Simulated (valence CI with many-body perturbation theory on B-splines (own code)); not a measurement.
## Cf65+: electric-dipole lines

Level of theory: relativistic CI+MBPT: five valence electrons over a frozen Dirac-Fock core [Ar] 3d10, radial functions for each j: 9 s, 9 p, 8 d, 6 f, 3 g, 1 h, with the one-electron correlation potential Σ1 (screened to all orders), the two-electron term Σ2, the three-electron term Σ3, Breit, model QED; selected single and double excitations, second order for the rest (own B-spline code, finite nucleus).

The last digits are not significant, and no measured levels were compared; by estimate large intervals hold to a few tenths of a per cent, small ones and those within an open d or f shell to about a per cent. Among the levels kept, up to 520 cm⁻¹ of a level comes from second order outside the variational space, and about a tenth of that is noise between levels of different J, which matters for small intervals.

Lines 51 to 100 of 216 in falling wavelength, among levels below 77.186 Ry, chosen from the strongest by gf and those to the six lowest levels. Wavelengths and rates use the calculated energies. Electric multipoles are in the length gauge, E1 and E2 with the static RPA response of the core. Weak lines are less certain than strong ones. Lines between different terms over intervals too small for the method are left out, as are lines whose strength nearly cancels. Where a level lies close to another of its J and parity, the split of strength between their lines is uncertain. The highest levels of a list are the least certain.

Levels are named by their leading jj configuration (3d3/2^4 stands for four electrons in 3d with j = 3/2), which in mixed levels can hold well under half, so a name can repeat and another be missing. Letters in brackets count levels of one name in rising energy.

```
λ vac (Å)                               Upper                               Lower   A (s⁻¹)  S (a.u.)
    63.25  (4s 4p1/2^2 4p3/2 4d3/2) J=1/2 [b]  (4s^2 4p1/2 4p3/2 4d3/2) J=3/2 [a]  6.88e+10  1.72e-02
    63.05  (4s 4p1/2^2 4p3/2 4d5/2) J=7/2 [b]  (4s^2 4p1/2 4p3/2 4d5/2) J=7/2 [a]  2.79e+10  2.76e-02
    60.63          (4s^2 4p1/2 4p3/2^2) J=1/2          (4s^2 4p1/2^2 4d3/2) J=3/2  7.92e+03  1.74e-09
    57.65  (4s 4p1/2^2 4p3/2 4d3/2) J=5/2 [a]          (4s 4p1/2^2 4p3/2^2) J=3/2  1.36e+10  7.71e-03
    56.92  (4s 4p1/2^2 4p3/2 4d3/2) J=3/2 [a]          (4s 4p1/2^2 4p3/2^2) J=1/2  1.40e+10  5.10e-03
    56.71          (4s^2 4p1/2 4d3/2^2) J=5/2  (4s^2 4p1/2 4p3/2 4d3/2) J=5/2 [b]  1.61e+10  8.69e-03
    55.82      (4s^2 4p1/2 4d3/2 4d5/2) J=7/2  (4s^2 4p1/2 4p3/2 4d5/2) J=7/2 [b]  8.50e+09  5.84e-03
    55.22  (4s^2 4p1/2 4p3/2 4d3/2) J=3/2 [a]          (4s^2 4p1/2 4p3/2^2) J=1/2  1.26e+10  4.17e-03
    55.21  (4s^2 4p1/2 4p3/2 4d3/2) J=1/2 [a]          (4s^2 4p1/2 4p3/2^2) J=1/2  1.19e+10  1.98e-03
    55.17      (4s^2 4p1/2 4d3/2 4d5/2) J=5/2  (4s^2 4p1/2 4p3/2 4d5/2) J=7/2 [b]  9.44e+09  4.69e-03
    53.53  (4s^2 4p1/2 4d3/2 4d5/2) J=3/2 [a]  (4s^2 4p1/2 4p3/2 4d5/2) J=5/2 [b]  1.64e+10  4.97e-03
    53.09  (4s^2 4p1/2 4p3/2 4d3/2) J=5/2 [a]          (4s^2 4p1/2 4p3/2^2) J=5/2  3.00e+10  1.33e-02
    52.77  (4s^2 4p1/2 4p3/2 4d3/2) J=3/2 [a]          (4s^2 4p1/2 4p3/2^2) J=5/2  3.24e+10  9.40e-03
    52.31  (4s 4p1/2^2 4p3/2 4d3/2) J=3/2 [b]          (4s 4p1/2^2 4p3/2^2) J=3/2  4.22e+10  1.19e-02
    51.98      (4s^2 4p1/2 4d3/2 4d5/2) J=7/2  (4s^2 4p1/2 4p3/2 4d5/2) J=5/2 [a]  1.59e+10  8.83e-03
    51.67  (4s 4p1/2^2 4p3/2 4d3/2) J=5/2 [a]          (4s 4p1/2^2 4p3/2^2) J=5/2  2.85e+10  1.16e-02
    51.49  (4s 4p1/2^2 4p3/2 4d3/2) J=3/2 [a]          (4s 4p1/2^2 4p3/2^2) J=5/2  5.82e+10  1.57e-02
    51.39  (4s^2 4p1/2 4p3/2 4d3/2) J=5/2 [a]          (4s^2 4p1/2 4p3/2^2) J=3/2  1.36e+07  5.48e-06
    51.36          (4s^2 4p1/2 4d3/2^2) J=1/2  (4s^2 4p1/2 4p3/2 4d3/2) J=1/2 [b]  3.77e+10  5.04e-03
    51.26      (4s^2 4p1/2 4p3/2 4d3/2) J=7/2          (4s^2 4p1/2 4p3/2^2) J=5/2  8.12e+09  4.32e-03
    51.09  (4s^2 4p1/2 4p3/2 4d3/2) J=3/2 [a]          (4s^2 4p1/2 4p3/2^2) J=3/2  1.84e+10  4.84e-03
    51.09  (4s^2 4p1/2 4p3/2 4d3/2) J=1/2 [a]          (4s^2 4p1/2 4p3/2^2) J=3/2  2.21e+10  2.91e-03
    51.03      (4s^2 4p1/2 4d3/2 4d5/2) J=7/2      (4s^2 4p1/2 4p3/2 4d5/2) J=9/2  1.47e+10  7.72e-03
    51.01          (4s^2 4p1/2^2 4d3/2) J=3/2          (4s^2 4p1/2^2 4p3/2) J=3/2  5.33e+10  1.40e-02
    50.50  (4s 4p1/2^2 4p3/2 4d3/2) J=1/2 [b]          (4s 4p1/2^2 4p3/2^2) J=3/2  4.25e+10  5.40e-03
    50.24      (4s^2 4p1/2 4d3/2 4d5/2) J=9/2      (4s^2 4p1/2 4p3/2 4d5/2) J=9/2  5.33e+10  3.33e-02
    50.11  (4s^2 4p1/2 4p3/2 4f5/2) J=7/2 [a]  (4s^2 4p1/2 4p3/2 4d5/2) J=7/2 [b]  9.31e+09  4.62e-03
    50.05          (4s^2 4p1/2 4d3/2^2) J=5/2  (4s^2 4p1/2 4p3/2 4d3/2) J=3/2 [a]  2.31e+10  8.59e-03
    49.97      (4s 4p1/2^2 4p3/2 4d3/2) J=7/2          (4s 4p1/2^2 4p3/2^2) J=5/2  1.17e+10  5.76e-03
    49.77          (4s^2 4p1/2 4d3/2^2) J=5/2  (4s^2 4p1/2 4p3/2 4d3/2) J=5/2 [a]  2.94e+10  1.07e-02
    49.67          (4s^2 4p1/2 4d3/2^2) J=3/2  (4s^2 4p1/2 4p3/2 4d3/2) J=3/2 [b]  1.99e+10  4.83e-03
    49.20      (4s^2 4p1/2 4d3/2 4d5/2) J=7/2  (4s^2 4p1/2 4p3/2 4d5/2) J=7/2 [a]  1.00e+10  4.72e-03
    48.98          (4s^2 4p1/2 4d3/2^2) J=3/2  (4s^2 4p1/2 4p3/2 4d3/2) J=5/2 [b]  2.59e+10  6.01e-03
    48.21  (4s^2 4p1/2 4p3/2 4d3/2) J=3/2 [b]          (4s^2 4p1/2 4p3/2^2) J=1/2  8.19e+09  1.81e-03
    48.01  (4s^2 4p1/2 4p3/2 4d3/2) J=1/2 [b]          (4s^2 4p1/2 4p3/2^2) J=1/2  2.25e+09  2.46e-04
    46.95  (4s^2 4p1/2 4p3/2 4d3/2) J=5/2 [b]          (4s^2 4p1/2 4p3/2^2) J=5/2  6.74e+09  2.07e-03
    46.89          (4s^2 4p1/2^2 4f5/2) J=5/2          (4s^2 4p1/2^2 4d5/2) J=5/2  2.11e+10  6.45e-03
    46.34  (4s^2 4p1/2 4p3/2 4d3/2) J=3/2 [b]          (4s^2 4p1/2 4p3/2^2) J=5/2  6.18e+09  1.21e-03
    45.62  (4s^2 4p1/2 4p3/2 4d3/2) J=5/2 [b]          (4s^2 4p1/2 4p3/2^2) J=3/2  4.42e+09  1.24e-03
    45.04  (4s^2 4p1/2 4p3/2 4d3/2) J=3/2 [b]          (4s^2 4p1/2 4p3/2^2) J=3/2  2.25e+09  4.06e-04
    44.86  (4s^2 4p1/2 4p3/2 4d3/2) J=1/2 [b]          (4s^2 4p1/2 4p3/2^2) J=3/2  4.26e+10  3.80e-03
    44.71  (4s^2 4p1/2 4p3/2 4f5/2) J=7/2 [a]  (4s^2 4p1/2 4p3/2 4d5/2) J=7/2 [a]  1.94e+10  6.86e-03
    42.05          (4s^2 4p1/2^2 4f7/2) J=7/2          (4s^2 4p1/2^2 4d5/2) J=5/2  4.59e+11  1.35e-01
    38.66  (4s^2 4p1/2 4p3/2 4d5/2) J=7/2 [a]          (4s^2 4p1/2 4p3/2^2) J=5/2  2.53e+09  5.78e-04
    38.65  (4s^2 4p1/2 4p3/2 4d5/2) J=3/2 [a]          (4s^2 4p1/2 4p3/2^2) J=1/2  6.52e+09  7.42e-04
    38.33  (4s 4p1/2^2 4p3/2 4d5/2) J=3/2 [a]          (4s 4p1/2^2 4p3/2^2) J=3/2  3.47e+11  3.86e-02
    38.11  (4s 4p1/2^2 4p3/2 4d5/2) J=3/2 [a]          (4s 4p1/2^2 4p3/2^2) J=1/2  9.35e+10  1.02e-02
    37.48      (4s^2 4p1/2 4d3/2 4d5/2) J=7/2      (4s^2 4p1/2 4p3/2 4d3/2) J=7/2  2.36e+11  4.90e-02
    37.43  (4s^2 4p1/2 4p3/2 4d5/2) J=3/2 [a]          (4s^2 4p1/2 4p3/2^2) J=5/2  7.64e+10  7.91e-03
    37.19      (4s^2 4p1/2 4d3/2 4d5/2) J=5/2      (4s^2 4p1/2 4p3/2 4d3/2) J=7/2  4.11e+10  6.26e-03
```

Cost: the run behind this took 3.5 min on one thread of Arm Neoverse V2. The host was shared with other jobs.
